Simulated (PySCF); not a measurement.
# A series of derivatives of B1CCCC1

Parent skeleton `[BH:1]1[CH2:2][CH2:3][CH2:4][CH2:5]1`; one hydrogen on atom 2 is replaced by X. Hydrogens on one atom are averaged.

[PySCF 2.14.0 with density-fitted response routines: PBE0/pcSseg-1 with gauge-including orbitals; structure optimised with PBE0-D3(BJ)/def2-SVP; no relativistic terms; one computed conformer; in vacuum]

δ = σ(ref) − σ, references computed at the same level: BF3·OEt2 for 11B; TMS for 13C, 1H.

Parent (X = H): B1 92.4, C2 34.9, C3 29.2, C4 29.2, C5 34.9, H(B1) 7.93, H(C2) 1.30, H(C3) 1.65, H(C4) 1.65 ppm. Effects are Δδ = δ(X) − δ(H), positive for deshielding.

Q: Order these by the shift of C3, most shielded first.
A. X = BH2
B. X = N-pyrrolyl
C. X = OSiH3
D. X = CH2OCH3

A: D (+2.4 ppm), C (+5.4 ppm), A (+7.8 ppm), B (+10.1 ppm).

Q: Order these by the shift of C2, most shielded first.
A. X = N-pyrrolyl
B. X = CH2OCH3
C. X = Ph
D. X = OSiH3
E. X = BH2
F. X = cBu

A: B (+13.1 ppm), A (+19.9 ppm), C (+24.2 ppm), F (+26.5 ppm), E (+46.2 ppm), D (+52.6 ppm).

Cost: 10 timed runs behind this (PBE0/pcSseg-1 NMR shielding; inputs of 14 to 24 atoms) needed 9.2 to 86 s of wall time each (median 36 s), on one thread of various Arm Neoverse processors (where recorded). Some hosts were shared with other jobs, which can slow a run.
